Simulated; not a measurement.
Species: Hs3+. Configuration: [Rn] 5f12 6d6 7s1 (not the ground configuration).

Method: scalar-relativistic Kohn-Sham, r2SCAN, spin-unpolarised, spherical densities, finite nucleus; meta-GGA in the generalised Kohn-Sham scheme; Fermi nuclear charge, rms radius 5.97 fm (estimated from 0.836 A^(1/3) + 0.57 fm); computed with a radial shooting solver on a logarithmic mesh with Libxc functionals.

Energy parts (eV):
| part | energy |
|---|---|
| total | -1157163.17 |
| kinetic | 1486397.71 |
| electron-nucleus | -3038649.40 |
| Hartree | 412335.73 |
| exchange-correlation | -17247.21 |

Orbitals (lengths in bohr, moments of r in powers of bohr; r(90%) holds 90 % of the orbital's charge):
| orbital | occ. | eigenvalue (eV) | r(90%) | <r^4> |
|---|---|---|---|---|
| 1s | 2 | -174350.0 | 0.0199 | 7.846e-08 |
| 2s | 2 | -34945.43 | 0.0696 | 9.792e-06 |
| 2p | 6 | -26932.87 | 0.0717 | 0.00001109 |
| 3s | 2 | -9320.705 | 0.169 | 0.0003462 |
| 3p | 6 | -7165.459 | 0.185 | 0.0004874 |
| 3d | 10 | -5748.879 | 0.175 | 0.0003900 |
| 4s | 2 | -2646.909 | 0.350 | 0.006513 |
| 4p | 6 | -1946.810 | 0.391 | 0.01014 |
| 4d | 10 | -1404.689 | 0.413 | 0.01238 |
| 4f | 14 | -886.9115 | 0.408 | 0.01163 |
| 5s | 2 | -693.7707 | 0.686 | 0.09844 |
| 5p | 6 | -464.5107 | 0.791 | 0.1728 |
| 5d | 10 | -269.5377 | 0.911 | 0.3014 |
| 5f | 12 | -88.6785 | 1.18 | 0.8392 |
| 6s | 2 | -147.5201 | 1.42 | 1.813 |
| 6p | 6 | -86.2963 | 1.78 | 4.357 |
| 6d | 6 | -37.4545 | 2.51 | 17.01 |
| 7s | 1 | -34.7957 | 3.25 | 48.47 |

The highest occupied level is 7s at -34.796 eV. The electron density at the nucleus is 2.82e+07 e/bohr^3 (large components only). The density falls to 0.001 e/bohr^3 at r = 3.71 bohr. Summed over all electrons, <r^2> = 56.98 bohr^2, which gives a Langevin (diamagnetic) susceptibility term of -45.1 x 10^-6 cm^3/mol.

Run time: the run behind this took 0.17 s on one thread (processor not recorded).
